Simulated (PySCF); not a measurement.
**Simulated characterisation data**

All values are calculated (PySCF): NMR shieldings at PBE0/pcSseg-1/GIAO, geometry from GFN2-xTB. Fast rotation and ring inversion assumed for equivalent nuclei, in vacuum, non-relativistic, a single conformation.

Chemical shifts δ = σref − σ; 1H, 13C against TMS, all at this level. Splittings of carbon signals by F and P are missing where no couplings were computed. Where no couplings were computed, multiplicities follow the n + 1 count of equivalent neighbours, and m marks all less simple cases (inequivalent or close neighbours, rings, F or P nearby). Shifts are as computed. Against solution values, carbons near 30 ppm lie about +3 ppm off and those near 130 ppm about +5 ppm. Of 1211 compounds with measured shifts, 218 miss one by over three times the rms of a fit or turn the order of signals round; such compounds aren't used in these exercises.

Compound 1 (C₆H₅NO). 1H NMR (600 MHz, computed): δ 3.41 (s, 2H), 2.44 (s, 3H). 13C{1H} NMR (computed): δ 187.3, 117.8, 88.0, 86.8, 36.3, 9.4. Structure: `InChI=1S/C6H5NO/c1-6(8)4-2-3-5-7/h3H2,1H3`.

Compound 2 (C₆H₁₄NOP). 1H NMR (600 MHz, computed): δ 3.96 (m, 4H), 2.29 (m, 6H), 1.78 (m, 4H). 13C{1H} NMR (computed): δ 68.1, 41.3, 35.7. Structure: SMILES C1CP(N(C)C)CCO1.

Of two timed runs behind this (PBE0/pcSseg-1 NMR shielding; inputs of 13 to 23 atoms), the shorter took 12 s of wall time and the longer 1.7 min, on one thread of AMD EPYC 9R45 (where recorded). Some hosts were shared, so the times are rough.
